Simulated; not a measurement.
Reactions of CH$_{4}$BrFSi, SMILES `FC([SiH3])Br`.

Isolated molecules relaxed with PBE0-D4/def2-TZVP; ΔE leaves out vibrations. CCSD(T)/CBS is the MP2 limit (def2-TZVPP, def2-QZVPP) plus CCSD(T) − MP2 in def2-TZVPP, frozen cores. This one scheme is used for every species. For Br, Ga, Sc, Se outer-core shells are correlated without core-valence functions, which leaves a few kJ/mol of doubt a bond. Scalar relativity is left out up to krypton. One conformer a species, not always the lowest.

```
                                                                              reaction  HF/CBS(def2) (kJ/mol)
                `FC([SiH3])Br` + `[OH][Ga]([F])[F]` → `[F][Ga]([F])[O][SiH3]` + `FCBr`                   -148
                                            `FC([SiH3])Br` + H₂O → `OC(F)[SiH3]` + HBr                    -12
`FC([SiH3])Br` + `[NH2][Sc]([OH])[O][SiH3]` → `[NH2][Sc]([O][SiH3])[O][SiH3]` + `FCBr`                   -160
                                   `FC([SiH3])Br` + `CCSCS` → `[SiH3]CSCS` + `CC(F)Br`                    -33
                        `FC([SiH3])Br` + `[OH][GaH][F]` → `[F][GaH][O][SiH3]` + `FCBr`                   -154
                                      `FC([SiH3])Br` + `O=CO` → `O=COC(F)[SiH3]` + HBr                      2
                                  `FC([SiH3])Br` + `NB[SeH]` → `NB[Se][SiH3]` + `FCBr`                    -80
                         `FC([SiH3])Br` + `O=C(O)[SeH]` → `O=C([SeH])O[SiH3]` + `FCBr`                   -119
                                             `FC([SiH3])Br` + `CF` → `FCC(F)Br` + SiH₄                     -3
                     `FC([SiH3])Br` + `O[Si]1(Cl)CO1` → `[SiH3]O[Si]1(Cl)CO1` + `FCBr`                   -150
```

Question: Give the CCSD(T)/CBS values in the same order. (An estimate is asked.)

Answer: the program gave: -113, 10, -130, -33, -121, 13, -77, -98, 4, -120 kJ/mol.

Largest T1 diagnostic: 0.016, for `O=CO`.

Wall times of runs on species here (2 to 14 atoms): PBE0-D4/def2-TZVPP single point (25 runs), 0.2 to 6.5 s each on 2 to 4 threads, plus one NVIDIA H100 GPU for 2 of the runs; PBE0-D4/def2-TZVP vibrational analysis (18 runs), 0.8 s to 2.5 min each on 2 to 4 threads, plus one NVIDIA H100 GPU for 3 of the runs. They ran on various AMD EPYC, Arm Neoverse and Intel Xeon processors (where recorded). Some hosts and some GPUs were shared, and the program was a development build.
